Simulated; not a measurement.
Reactions of FH₃OSiZn (`[F][Zn][O][SiH3]`).

Gas-phase electronic energies from the program, PBE0-D4/def2-TZVP geometries. CCSD(T)/CBS is the MP2 limit (def2-TZVPP, def2-QZVPP) plus CCSD(T) − MP2 in def2-TZVPP, frozen cores. This one scheme is used for every species. Functionals use def2-TZVPP. For Sc, Se outer-core shells are correlated without core-valence functions, which leaves a few kJ/mol of doubt a bond. Scalar relativity is left out up to krypton. Each species was taken in one conformer, which may not be the lowest.

```json
{"reaction": "`[F][Zn][O][SiH3]` + `C[NH][AlH][O][SiH3]` → `[SiH3][O][Zn][O][SiH3]` + `C[NH][AlH][F]`", "ωB97M-V (eV)": "-0.17", "CCSD(T)/CBS(def2) (eV)": "-0.19"}
{"reaction": "`[F][Zn][O][SiH3]` + `NCc1ccccc1` → `[NH2][Zn][O][SiH3]` + `FCc1ccccc1`", "ωB97M-V (eV)": "0.55", "CCSD(T)/CBS(def2) (eV)": "0.65"}
{"reaction": "`[F][Zn][O][SiH3]` + `C[SeH]` → `[SiH3][SeH]` + `C[O][Zn][F]`", "ωB97M-V (eV)": "1.07", "CCSD(T)/CBS(def2) (eV)": "1.11"}
{"reaction": "`[F][Zn][O][SiH3]` + `FC[SiH2]S` → `F[CH2][Zn][F]` + `[SiH3]O[SiH2]S`", "ωB97M-V (eV)": "-0.64", "CCSD(T)/CBS(def2) (eV)": "-0.56"}
{"reaction": "`[F][Zn][O][SiH3]` + `C[Si](C)(C)[Al]([F])[F]` → `[F][Al]([F])[Zn][O][SiH3]` + `C[Si](C)(C)F`", "ωB97M-V (eV)": "-1.66", "CCSD(T)/CBS(def2) (eV)": "-1.51"}
{"reaction": "`[F][Zn][O][SiH3]` + `CC(C)O[SiH](F)Cl` → `F[SiH](Cl)O[SiH3]` + `CC(C)[O][Zn][F]`", "ωB97M-V (eV)": "0.10", "CCSD(T)/CBS(def2) (eV)": "0.10"}
{"reaction": "`[F][Zn][O][SiH3]` + `O[SiH2]O` → `[OH][Zn][O][SiH3]` + `O[SiH2]F`", "ωB97M-V (eV)": "-0.14", "CCSD(T)/CBS(def2) (eV)": "-0.14"}
{"reaction": "`[F][Zn][O][SiH3]` + `COC` → `CO[SiH3]` + `C[O][Zn][F]`", "ωB97M-V (eV)": "0.47", "CCSD(T)/CBS(def2) (eV)": "0.49"}
{"reaction": "`[F][Zn][O][SiH3]` + `C[N](C)[Sc]([NH2])[NH2]` → `C[N](C)[Zn][O][SiH3]` + `[NH2][Sc]([NH2])[F]`", "ωB97M-V (eV)": "-0.84", "CCSD(T)/CBS(def2) (eV)": "-0.68"}
{"reaction": "`[F][Zn][O][SiH3]` + CH₃SH → `[F][Zn][CH2]S` + `O[SiH3]`", "ωB97M-V (eV)": "0.60", "CCSD(T)/CBS(def2) (eV)": "0.68"}
```

Largest T1 diagnostic: 0.017, for `C[O][Zn][F]`.

Wall-clock times of runs on species here (6 to 17 atoms): PBE0-D4/def2-TZVPP single point (30 runs), 0.35 to 12 s each on 2 to 4 threads, plus one NVIDIA H100 GPU for 8 of the runs; PBE0-D4/def2-TZVP vibrational analysis (25 runs), 7.5 s to 10 min each on 2 to 4 threads, plus one NVIDIA H100 GPU for 5 of the runs. They ran on various AMD EPYC, Arm Neoverse and Intel Xeon processors (where recorded). Some hosts and some GPUs were shared, so the times are rough. The program was a development build.
